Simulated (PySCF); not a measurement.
Dipole response of Md⁶⁶⁺ (mendelevium, charge +66)

[Ar] 3d10 4s2 4p5, 2P determinant. Calculation: PySCF 2.14, in an uncontracted even-tempered set (17 s from 11 bohr⁻², ratio 2.5; 14 p from 14 bohr⁻², ratio 2.5; 7 d from 26 bohr⁻², ratio 2.5; 4 f from 71 bohr⁻², ratio 2.7; 4 g from 110 bohr⁻², ratio 2.7); scalar relativity by spin-free X2C-1e. Coupled (time-dependent) response in atomic units; α is the mean over directions.

```tsv
method	mean α (bohr³)	α xx, yy, zz	C₆ (like pair)	S(−4)
UHF	0.007121	0.007835, 0.006765, 0.006765	0.0009567	1.507e-05
PBE0	0.007117	0.007800, 0.006776, 0.006776	0.0009544	1.512e-05
```

S(−4) is the Cauchy moment in α(ω) = α(0) + S(−4) ω² + …

Spin-orbit coupling is absent.

α(iu) at UHF:

```json
{"u (hartree)": "0", "α(iu) (bohr³)": "0.007121"}
{"u (hartree)": "3.00", "α(iu) (bohr³)": "0.006988"}
{"u (hartree)": "6.00", "α(iu) (bohr³)": "0.006621"}
{"u (hartree)": "12.0", "α(iu) (bohr³)": "0.005503"}
{"u (hartree)": "18.0", "α(iu) (bohr³)": "0.004356"}
{"u (hartree)": "24.0", "α(iu) (bohr³)": "0.003441"}
{"u (hartree)": "30.0", "α(iu) (bohr³)": "0.002770"}
{"u (hartree)": "45.0", "α(iu) (bohr³)": "0.001795"}
{"u (hartree)": "60.0", "α(iu) (bohr³)": "0.001316"}
{"u (hartree)": "90.0", "α(iu) (bohr³)": "0.0008667"}
{"u (hartree)": "150", "α(iu) (bohr³)": "0.0005127"}
```

A single London oscillator, α(iu) = α/(1 + u²/ω²), gives C₆ = (3/4) ω α². Matching the computed C₆ needs ω = 4 × 0.0009567 / (3 × 0.007121²) = 25.2 hartree.

For an ion, C₆ is the dispersion term alone; charge-induced terms of lower order in 1/R come first.

The components differ because the open shell of this determinant is not spherical; for a pure term their mean is the scalar polarisability.

Spin-orbit coupling, absent here, splits the open shell strongly.
